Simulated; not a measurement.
Molecular dynamics of Cl₂FGaH₂

Input file:

```yaml
crystal:
  periodic: [false, false, false]
  atoms:
    - { symbol: Ga, position_ang: [0.015356, -0.256205, -0.074604] }
    - { symbol: H, position_ang: [0.023286, 0.016417, 1.677013] }
    - { symbol: Cl, position_ang: [1.889529, 0.195922, -1.006672] }
    - { symbol: Cl, position_ang: [-1.884069, 0.135627, -0.982604] }
    - { symbol: F, position_ang: [0.045808, -1.987916, 0.863053] }
    - { symbol: H, position_ang: [0.038489, -1.015746, 1.606114] }
basis:
  gaussian: { orbitals: def2-SVP }
hamiltonian:
  xc: pbe
md:
  timestep: 0.5
  n_steps: 200
  ensemble: nve
  temperature: 100.0
  initial_velocities: maxwell_boltzmann
  seed: 7132
```

Run as:

```bash
$ dft run input.yaml --threads 2 --pin off --max-ram 3072MiB --backend cpu --events-out ev --progress --plain --runs-dir out
```

It starts at the highest image of a converged band, a first-order saddle point between two minima.

Output, in part (one step line in 4, the closing report, with atoms numbered from 0):

```
md step     0: t =     0.00 fs  T =   100.0 K  F+E_penalty+E_count = -80137.68731382 eV  E_kin = 0.051704 eV  conserved = -80137.63560982 eV  (26 SCF iters)
md step     4: t =     2.00 fs  T =    90.8 K  F+E_penalty+E_count = -80137.68254215 eV  E_kin = 0.046947 eV  conserved = -80137.63559479 eV  (31 SCF iters)
md step     8: t =     4.00 fs  T =    70.8 K  F+E_penalty+E_count = -80137.67214515 eV  E_kin = 0.036584 eV  conserved = -80137.63556145 eV  (22 SCF iters)
md step    12: t =     6.00 fs  T =    55.1 K  F+E_penalty+E_count = -80137.66403087 eV  E_kin = 0.028491 eV  conserved = -80137.63553944 eV  (23 SCF iters)
md step    16: t =     8.00 fs  T =    54.1 K  F+E_penalty+E_count = -80137.66351725 eV  E_kin = 0.027974 eV  conserved = -80137.63554350 eV  (20 SCF iters)
md step    20: t =    10.00 fs  T =    66.2 K  F+E_penalty+E_count = -80137.66980438 eV  E_kin = 0.034242 eV  conserved = -80137.63556237 eV  (26 SCF iters)
md step    24: t =    12.00 fs  T =    83.0 K  F+E_penalty+E_count = -80137.67851235 eV  E_kin = 0.042936 eV  conserved = -80137.63557631 eV  (31 SCF iters)
md step    28: t =    14.00 fs  T =    97.7 K  F+E_penalty+E_count = -80137.68609467 eV  E_kin = 0.050512 eV  conserved = -80137.63558232 eV  (30 SCF iters)
md step    32: t =    16.00 fs  T =   107.2 K  F+E_penalty+E_count = -80137.69099782 eV  E_kin = 0.055418 eV  conserved = -80137.63557942 eV  (31 SCF iters)
md step    36: t =    18.00 fs  T =   113.6 K  F+E_penalty+E_count = -80137.69429165 eV  E_kin = 0.058737 eV  conserved = -80137.63555501 eV  (31 SCF iters)
md step    40: t =    20.00 fs  T =   128.1 K  F+E_penalty+E_count = -80137.70173613 eV  E_kin = 0.066209 eV  conserved = -80137.63552761 eV  (31 SCF iters)
md step    44: t =    22.00 fs  T =   163.3 K  F+E_penalty+E_count = -80137.71996435 eV  E_kin = 0.084419 eV  conserved = -80137.63554521 eV  (30 SCF iters)
md step    48: t =    24.00 fs  T =   216.8 K  F+E_penalty+E_count = -80137.74769980 eV  E_kin = 0.112118 eV  conserved = -80137.63558140 eV  (29 SCF iters)
md step    52: t =    26.00 fs  T =   283.9 K  F+E_penalty+E_count = -80137.78233508 eV  E_kin = 0.146763 eV  conserved = -80137.63557243 eV  (28 SCF iters)
md step    56: t =    28.00 fs  T =   362.0 K  F+E_penalty+E_count = -80137.82284810 eV  E_kin = 0.187146 eV  conserved = -80137.63570242 eV  (27 SCF iters)
md step    60: t =    30.00 fs  T =   407.9 K  F+E_penalty+E_count = -80137.84651173 eV  E_kin = 0.210888 eV  conserved = -80137.63562401 eV  (28 SCF iters)
md step    64: t =    32.00 fs  T =   449.8 K  F+E_penalty+E_count = -80137.86812273 eV  E_kin = 0.232576 eV  conserved = -80137.63554641 eV  (27 SCF iters)
md step    68: t =    34.00 fs  T =   510.7 K  F+E_penalty+E_count = -80137.89976775 eV  E_kin = 0.264047 eV  conserved = -80137.63572031 eV  (24 SCF iters)
md step    72: t =    36.00 fs  T =   539.6 K  F+E_penalty+E_count = -80137.91458671 eV  E_kin = 0.279005 eV  conserved = -80137.63558149 eV  (24 SCF iters)
md step    76: t =    38.00 fs  T =   564.4 K  F+E_penalty+E_count = -80137.92753343 eV  E_kin = 0.291829 eV  conserved = -80137.63570477 eV  (25 SCF iters)
md step    80: t =    40.00 fs  T =   565.4 K  F+E_penalty+E_count = -80137.92784777 eV  E_kin = 0.292340 eV  conserved = -80137.63550813 eV  (25 SCF iters)
md step    84: t =    42.00 fs  T =   602.4 K  F+E_penalty+E_count = -80137.94709502 eV  E_kin = 0.311490 eV  conserved = -80137.63560506 eV  (24 SCF iters)
md step    88: t =    44.00 fs  T =   646.9 K  F+E_penalty+E_count = -80137.97013485 eV  E_kin = 0.334488 eV  conserved = -80137.63564665 eV  (24 SCF iters)
md step    92: t =    46.00 fs  T =   680.2 K  F+E_penalty+E_count = -80137.98731841 eV  E_kin = 0.351674 eV  conserved = -80137.63564478 eV  (25 SCF iters)
md step    96: t =    48.00 fs  T =   700.2 K  F+E_penalty+E_count = -80137.99765148 eV  E_kin = 0.362020 eV  conserved = -80137.63563176 eV  (24 SCF iters)
md step   100: t =    50.00 fs  T =   721.5 K  F+E_penalty+E_count = -80138.00856081 eV  E_kin = 0.373059 eV  conserved = -80137.63550219 eV  (24 SCF iters)
md step   104: t =    52.00 fs  T =   777.4 K  F+E_penalty+E_count = -80138.03773769 eV  E_kin = 0.401973 eV  conserved = -80137.63576498 eV  (24 SCF iters)
md step   108: t =    54.00 fs  T =   792.7 K  F+E_penalty+E_count = -80138.04543630 eV  E_kin = 0.409851 eV  conserved = -80137.63558562 eV  (25 SCF iters)
md step   112: t =    56.00 fs  T =   798.5 K  F+E_penalty+E_count = -80138.04856200 eV  E_kin = 0.412832 eV  conserved = -80137.63572975 eV  (25 SCF iters)
md step   116: t =    58.00 fs  T =   776.5 K  F+E_penalty+E_count = -80138.03696331 eV  E_kin = 0.401485 eV  conserved = -80137.63547808 eV  (25 SCF iters)
md step   120: t =    60.00 fs  T =   795.6 K  F+E_penalty+E_count = -80138.04706928 eV  E_kin = 0.411359 eV  conserved = -80137.63571021 eV  (24 SCF iters)
md step   124: t =    62.00 fs  T =   794.0 K  F+E_penalty+E_count = -80138.04612072 eV  E_kin = 0.410536 eV  conserved = -80137.63558468 eV  (25 SCF iters)
md step   128: t =    64.00 fs  T =   786.3 K  F+E_penalty+E_count = -80138.04230949 eV  E_kin = 0.406545 eV  conserved = -80137.63576448 eV  (25 SCF iters)
md step   132: t =    66.00 fs  T =   738.9 K  F+E_penalty+E_count = -80138.01752166 eV  E_kin = 0.382018 eV  conserved = -80137.63550399 eV  (25 SCF iters)
md step   136: t =    68.00 fs  T =   725.5 K  F+E_penalty+E_count = -80138.01070283 eV  E_kin = 0.375091 eV  conserved = -80137.63561156 eV  (25 SCF iters)
md step   140: t =    70.00 fs  T =   720.6 K  F+E_penalty+E_count = -80138.00821733 eV  E_kin = 0.372576 eV  conserved = -80137.63564141 eV  (24 SCF iters)
md step   144: t =    72.00 fs  T =   705.2 K  F+E_penalty+E_count = -80138.00028360 eV  E_kin = 0.364611 eV  conserved = -80137.63567262 eV  (25 SCF iters)
md step   148: t =    74.00 fs  T =   672.8 K  F+E_penalty+E_count = -80137.98343723 eV  E_kin = 0.347856 eV  conserved = -80137.63558125 eV  (25 SCF iters)
md step   152: t =    76.00 fs  T =   654.3 K  F+E_penalty+E_count = -80137.97380268 eV  E_kin = 0.338279 eV  conserved = -80137.63552376 eV  (25 SCF iters)
md step   156: t =    78.00 fs  T =   666.4 K  F+E_penalty+E_count = -80137.98023322 eV  E_kin = 0.344543 eV  conserved = -80137.63569005 eV  (25 SCF iters)
md step   160: t =    80.00 fs  T =   662.2 K  F+E_penalty+E_count = -80137.97798117 eV  E_kin = 0.342370 eV  conserved = -80137.63561091 eV  (25 SCF iters)
md step   164: t =    82.00 fs  T =   648.6 K  F+E_penalty+E_count = -80137.97101593 eV  E_kin = 0.335328 eV  conserved = -80137.63568776 eV  (25 SCF iters)
md step   168: t =    84.00 fs  T =   619.5 K  F+E_penalty+E_count = -80137.95574733 eV  E_kin = 0.320285 eV  conserved = -80137.63546257 eV  (25 SCF iters)
md step   172: t =    86.00 fs  T =   636.0 K  F+E_penalty+E_count = -80137.96455949 eV  E_kin = 0.328814 eV  conserved = -80137.63574556 eV  (25 SCF iters)
md step   176: t =    88.00 fs  T =   622.9 K  F+E_penalty+E_count = -80137.95765531 eV  E_kin = 0.322088 eV  conserved = -80137.63556765 eV  (25 SCF iters)
md step   180: t =    90.00 fs  T =   606.5 K  F+E_penalty+E_count = -80137.94931053 eV  E_kin = 0.313577 eV  conserved = -80137.63573368 eV  (25 SCF iters)
md step   184: t =    92.00 fs  T =   562.7 K  F+E_penalty+E_count = -80137.92638055 eV  E_kin = 0.290924 eV  conserved = -80137.63545633 eV  (25 SCF iters)
md step   188: t =    94.00 fs  T =   565.8 K  F+E_penalty+E_count = -80137.92822042 eV  E_kin = 0.292525 eV  conserved = -80137.63569530 eV  (26 SCF iters)
md step   192: t =    96.00 fs  T =   555.3 K  F+E_penalty+E_count = -80137.92267984 eV  E_kin = 0.287116 eV  conserved = -80137.63556350 eV  (26 SCF iters)
md step   196: t =    98.00 fs  T =   545.1 K  F+E_penalty+E_count = -80137.91760378 eV  E_kin = 0.281839 eV  conserved = -80137.63576495 eV  (25 SCF iters)
md step   200: t =   100.00 fs  T =   496.9 K  F+E_penalty+E_count = -80137.89239886 eV  E_kin = 0.256914 eV  conserved = -80137.63548482 eV  (26 SCF iters)
Total energy: -80137.89243571 eV, -2945.0132275978 hartree
Atom 0 at     0.024623     0.128138     0.085054 Å, force     0.168882    -0.341109    -1.012431 eV/Å
Atom 1 at     0.135488     0.445663     1.566207 Å, force    -0.074015     0.049043     0.645051 eV/Å
Atom 2 at     1.772537     0.073502    -1.195036 Å, force     0.016419    -0.007916     0.181387 eV/Å
Atom 3 at    -1.747300    -0.015552    -1.136643 Å, force    -0.114606     0.006827     0.213511 eV/Å
Atom 4 at    -0.017833    -2.825270     0.910570 Å, force    -0.147240     0.527786     0.685565 eV/Å
Atom 5 at    -0.210776    -2.625599     1.819724 Å, force     0.150559    -0.234630    -0.713084 eV/Å
Dipole moment:    -0.105018    -0.057724     0.796774 e Å
```

All steps were run. The conserved energy stayed within 0.027 meV per atom of its start (net change 0.021 meV per atom), so the integration is sound. The kinetic energy rose, since the run started high on the potential surface and went downhill. It ends in pieces (Cl2GaH + FH), so much of that is their flight and rotation, not heat. A run of 0.1 ps of so small a system gives no equilibrium averages. The orbitals stay closed-shell, which can raise the energy where a bond breaks towards radicals; this wasn't checked here.

Between its relaxed ends the band would form Ga1–F5, H2–H6 and break Ga1–H2, F5–H6. These pairs go: Ga1–F5 1.97 → 3.07 Å, H2–H6 1.03 → 3.10 Å, Ga1–H2 1.77 → 1.52 Å, F5–H6 1.22 → 0.95 Å. In the last frame they stand as before the step (other bonds may differ from the relaxed reactants and products). Also parted: Ga1–H6 1.84 → 3.26 Å. It ends as Cl2GaH + FH. Pairs count as bonded within 1.25 times the sum of covalent radii (0.12 Å more for H–H).

Last frame:

```xyz
6
Properties=species:S:1:pos:R:3
Ga 0.025 0.128 0.085
H 0.136 0.446 1.566
Cl 1.772 0.073 -1.195
Cl -1.747 -0.016 -1.137
F -0.018 -2.825 0.911
H -0.211 -2.626 1.820
```

The run took 4.4 min on 2 threads of Arm Neoverse V1 (shared host), peak memory 0.16 GiB.
